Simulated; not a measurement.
`CCCCCCCCCC[SeH]` was relaxed with PBE-D4 (def2-SVP) in these states: charge +1 doublet, charge -1 doublet, neutral singlet. The geometries follow in no particular order.

A:

Cartesian coordinates in Å:
```
C 2.7388 -4.4457 -0.8896
C 2.3502 -2.9816 -0.6794
C 2.2732 -2.5787 0.7979
C 1.9249 -1.1044 1.0454
C 0.5227 -0.6835 0.5929
C 0.1812 0.7771 0.9016
C -1.2085 1.2009 0.4229
C -1.5253 2.6729 0.6949
C -2.9208 3.1185 0.2355
C -3.2552 2.8132 -1.2320
Se -1.9011 3.4311 -2.5367
H 2.0043 -5.1295 -0.4131
H 3.7310 -4.6707 -0.4424
H 2.7897 -4.7104 -1.9658
H 1.3737 -2.7844 -1.1714
H 3.0814 -2.3206 -1.1969
H 1.5226 -3.2241 1.3109
H 3.2493 -2.8130 1.2815
H 2.6804 -0.4597 0.5399
H 2.0304 -0.8873 2.1322
H -0.2309 -1.3502 1.0739
H 0.4090 -0.8464 -0.5017
H 0.2824 0.9559 1.9985
H 0.9380 1.4369 0.4180
H -1.2655 1.0539 -0.6810
H -1.9813 0.5406 0.8841
H -0.7883 3.2859 0.1283
H -1.3949 2.8968 1.7808
H -3.6949 2.6459 0.8926
H -3.0042 4.2171 0.3925
H -3.4076 1.7209 -1.3705
H -4.2061 3.3259 -1.5068
H -3.2982 4.8969 -2.9372
```

B:

```
atom   x (Å)   y (Å)   z (Å)
  C1   0.590   4.990  -1.610
  C2   0.554   3.788  -0.683
  C3   1.810   2.909  -0.702
  C4   1.766   1.684   0.199
  C5   0.820   0.575  -0.304
  C6   0.788  -0.658   0.592
  C7  -0.193  -1.740   0.111
  C8  -0.182  -2.981   1.008
  C9  -1.068  -4.143   0.530
 C10  -2.559  -3.852   0.436
Se11  -3.289  -3.175   2.140
 H12   0.819   4.701  -2.656
 H13   1.365   5.723  -1.292
 H14  -0.374   5.539  -1.603
 H15  -0.302   3.120  -0.977
 H16   0.312   4.097   0.360
 H17   2.064   2.618  -1.745
 H18   2.659   3.561  -0.369
 H19   1.488   1.981   1.235
 H20   2.786   1.240   0.274
 H21   1.095   0.282  -1.342
 H22  -0.201   1.023  -0.386
 H23   1.806  -1.104   0.649
 H24   0.533  -0.358   1.633
 H25  -1.215  -1.300   0.061
 H26   0.064  -2.035  -0.931
 H27  -0.469  -2.698   2.050
 H28   0.859  -3.358   1.097
 H29  -0.752  -4.461  -0.488
 H30  -0.904  -5.024   1.186
 H31  -2.811  -3.077  -0.320
 H32  -3.158  -4.755   0.191
 H33  -4.698  -3.112   1.655
```

C:

Cartesian coordinates in Å:
```
C -0.747 -1.950 -4.865
C -0.770 -1.062 -3.620
C 0.498 -0.215 -3.458
C 0.494 0.736 -2.254
C 0.466 0.047 -0.885
C 0.552 1.021 0.293
C 0.510 0.342 1.664
C 0.596 1.326 2.834
C 0.631 0.674 4.224
C -0.548 -0.241 4.553
Se -2.271 0.744 4.391
H 0.108 -2.658 -4.840
H -0.643 -1.345 -5.791
H -1.674 -2.550 -4.962
H -0.916 -1.697 -2.719
H -1.654 -0.387 -3.657
H 1.382 -0.891 -3.388
H 0.650 0.379 -4.387
H -0.378 1.425 -2.333
H 1.394 1.388 -2.306
H 1.309 -0.679 -0.824
H -0.460 -0.561 -0.783
H 1.485 1.624 0.205
H -0.284 1.755 0.224
H -0.430 -0.248 1.741
H 1.343 -0.395 1.738
H -0.264 2.031 2.776
H 1.504 1.958 2.719
H 1.558 0.063 4.318
H 0.706 1.467 4.999
H -0.589 -1.112 3.869
H -0.472 -0.615 5.592
H -3.087 -0.374 4.933
```

**Question.** Judge from the bond lengths which geometry belongs to which state (an estimate).

**Answer.** A is the charge -1 doublet (Se11–H33 2.064 Å, C10–Se11 1.979 Å, C2–H15 1.111 Å); B is the charge +1 doublet (Se11–H33 1.491 Å, C10–Se11 1.973 Å, C2–H15 1.126 Å); C is the neutral singlet (Se11–H33 1.486 Å, C10–Se11 1.991 Å, C2–H15 1.112 Å).

At PBE-D4/def2-SVP the highest occupied level of the relaxed charge -1 doublet lies above zero (up to 2.56 eV). By energy differences, losing it releases 1.19 eV (each at its own geometry, to the charge 0 singlet, at PBE-D4/def2-SVP). At PBE-D4/def2-SVP the gap within one spin of the relaxed charge 1 doublet nearly closes, so an electron or hole may be smeared out by delocalisation error. The charge -1 doublet has come apart into loosely held pieces.

Cost: 3 timed runs behind this (PBE-D4/def2-SVP relaxation; inputs of 33 atoms) needed 52 s to 2.6 min of wall time each, on 4 threads of Arm Neoverse V1. Launch command: `dft run in.yaml --threads 4 --pin off --events-out ev --progress --plain --max-ram 6963MiB`. The hosts were shared, and the program was a development build.
